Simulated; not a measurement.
Input (PBE0/def2-TZVP):

Input:
```yaml
crystal:
  periodic: [false, false, false]
  atoms:
    - {symbol: Al, position_ang: [-0.00000000, -0.00000000, -0.06497518]}
    - {symbol: O, position_ang: [-0.00000000, -0.00000000, -1.66227602]}
    - {symbol: F, position_ang: [0.00000000, 0.00000000, 1.57143173]}
basis:
  gaussian:
    orbitals: def2-TZVP
hamiltonian:
  xc: {name: PBE0}
relax: {f_tol: 0.003, max_steps: 100}
```

Output:

```
Functional definition: PBE0
integrals: 0.02 GiB planned
586 factors; their error is unknown
mean field: 0.23 GiB planned
mean field evaluation 1: about -11344.7244 eV, gradient 8.0e1 eV
mean field evaluation 2: about -11212.1801 eV, gradient 1.9e2 eV
mean field evaluation 4: about -11355.6594 eV, gradient 2.1e1 eV
mean field evaluation 8: about -11356.3960 eV, gradient 1.4e-1 eV
mean field evaluation 16: about -11356.4245 eV, gradient 7.7e-5 eV
mean field -11356.42451403 eV, -417.3409032297 hartree, gradient 7.7e-5 eV, S^2 0.000000; 0 other end points of the search recorded, 0 dependent functions left out
the calculation of the forces begins
reference -11356.42454040 eV, -417.3409041985 hartree; 15, 15 occupied and 84, 84 virtual orbitals, 586 factors
relax step   1: F+E_penalty+E_count = -11356.42451403 eV  Δ(F+E_penalty+E_count) = +0.000e0 eV  max|allowed force component| = 2.083e-1 eV/Å  Δτ_max = 0.0000 Å  (28 SCF iters, accepted)
these checks for a lower state are left out or cut short: starts, cluster_reference, orbital_swaps, neighbouring_geometries, increment
integrals: 0.02 GiB planned
586 factors; their error is unknown
mean field: 0.23 GiB planned
mean field -11356.42523136 eV, -417.3409295909 hartree, gradient 2.0e-5 eV, S^2 0.000000; 0 other end points of the search recorded, 0 dependent functions left out
the calculation of the forces begins
reference -11356.42525774 eV, -417.3409305603 hartree; 15, 15 occupied and 84, 84 virtual orbitals, 586 factors
relax step   2: F+E_penalty+E_count = -11356.42523136 eV  Δ(F+E_penalty+E_count) = -7.173e-4 eV  max|allowed force component| = 1.069e-1 eV/Å  Δτ_max = 0.0024 Å  (30 SCF iters, accepted)
these checks for a lower state are left out or cut short: starts, cluster_reference, orbital_swaps, neighbouring_geometries, increment
integrals: 0.02 GiB planned
586 factors; their error is unknown
mean field: 0.23 GiB planned
mean field evaluation 32: about -11356.4255 eV, gradient 5.9e-4 eV
mean field -11356.42552718 eV, -417.3409404621 hartree, gradient 2.1e-5 eV, S^2 0.000000; 0 other end points of the search recorded, 0 dependent functions left out
the calculation of the forces begins
reference -11356.42555358 eV, -417.3409414322 hartree; 15, 15 occupied and 84, 84 virtual orbitals, 586 factors
relax step   3: F+E_penalty+E_count = -11356.42552718 eV  Δ(F+E_penalty+E_count) = -2.958e-4 eV  max|allowed force component| = 1.606e-3 eV/Å  Δτ_max = 0.0030 Å  (30 SCF iters, accepted)
integrals: 0.02 GiB planned
586 factors; their error is unknown
mean field: 0.23 GiB planned
mean field -11356.42552718 eV, -417.3409404621 hartree, gradient 2.2e-5 eV, S^2 0.000000; 1 other end points of the search recorded, 0 dependent functions left out
the calculation of the forces begins
reference -11356.42555358 eV, -417.3409414322 hartree; 15, 15 occupied and 84, 84 virtual orbitals, 586 factors
Total energy: -11356.42555358 eV, -417.3409414322 hartree
Atom 0 at    -0.000000    -0.000000    -0.064633 Å, force    -0.000000    -0.000000     0.001031 eV/Å
Atom 1 at     0.000000     0.000000    -1.657224 Å, force     0.000000     0.000000    -0.001606 eV/Å
Atom 2 at     0.000000     0.000000     1.566038 Å, force     0.000000     0.000000     0.000574 eV/Å
Dipole moment:    -0.000000    -0.000000     0.687629 e Å
```
